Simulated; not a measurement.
Reaction (redistribution): `Cl[SiH]1CO1` + `BB[SiH2]C` → `B[SiH]1CO1` + `C[SiH2]BCl`

Computed with an electronic-structure code on PBE0-D4/def2-TZVP structures; ΔE is electronic, products minus reactants. CCSD(T)/CBS adds triple-zeta CCSD(T) − MP2 to the extrapolated MP2 energy (def2 sets, frozen cores). DFT in def2-TZVPP. HSE06 is defined as in plane-wave codes. Each species was taken in one conformer, which may not be the lowest.

| level | ΔE (kcal/mol) | difference from CCSD(T)/CBS |
| --- | --- | --- |
| LDA (SPW92) | 6.2 | -0.6 |
| PBE-D4 | 6.0 | -0.8 |
| r2SCAN-D4 | 8.2 | 1.4 |
| PBE-QIDH | 7.2 | 0.4 |
| HSE06 | 7.1 | 0.3 |
| RPA@PBE/def2-TZVPP | 3.8 | -3.0 |
| SCS-MP2/def2-TZVPP | 6.6 | -0.2 |
| CCSD/def2-TZVPP | 6.6 | -0.2 |
| MP2/def2-QZVPP | 7.4 | 0.6 |
| CCSD/CBS(def2) | 7.6 | 0.8 |
| CCSD(T)/CBS | 6.8 | 0 |

(1) What do rigid-rotor, harmonic-oscillator terms from PBE0-D4/def2-TZVP frequencies (298.15 K, 1 bar) make of the CCSD(T)/CBS value? (An estimate is asked.)

Largest T1 diagnostic among the species: 0.018.

Results:

(1) The program gave: ΔZPE = +0.2 kcal/mol, ΔH = +7.0 kcal/mol, ΔS = 0 J/(mol·K), ΔG = +7.0 kcal/mol. Modes under 50 cm⁻¹ make the entropy rough.

In def2-TZVPP, CCSD(T) changes the Hartree–Fock value by −2.9 kcal/mol (the triples alone add −0.8 kcal/mol) and MP2 changes it by −2.0 kcal/mol. At CCSD(T), def2-SVP lies −6.4 kcal/mol from the extrapolated value and def2-TZVPP −1.0 kcal/mol.

CCSD(T)/CBS has its own doubt, a few kJ/mol and more with outer-core shells, so smaller differences from it don't rank the levels.

Wall times of runs on species here (7 to 12 atoms): CCSD(T)/def2-SVP single point (4 runs), 2 to 4.8 s each; PBE0-D4/def2-TZVPP single point (4 runs), 2.4 to 4.3 s each; PBE0-D4/def2-TZVP relaxation (4 runs), 23 s to 1.8 min each; PBE0-D4/def2-TZVP vibrational analysis (4 runs), 98 s to 3.5 min each. They ran on 2 threads of various Arm Neoverse and Intel Xeon processors. The hosts were shared, and the program was a development build.
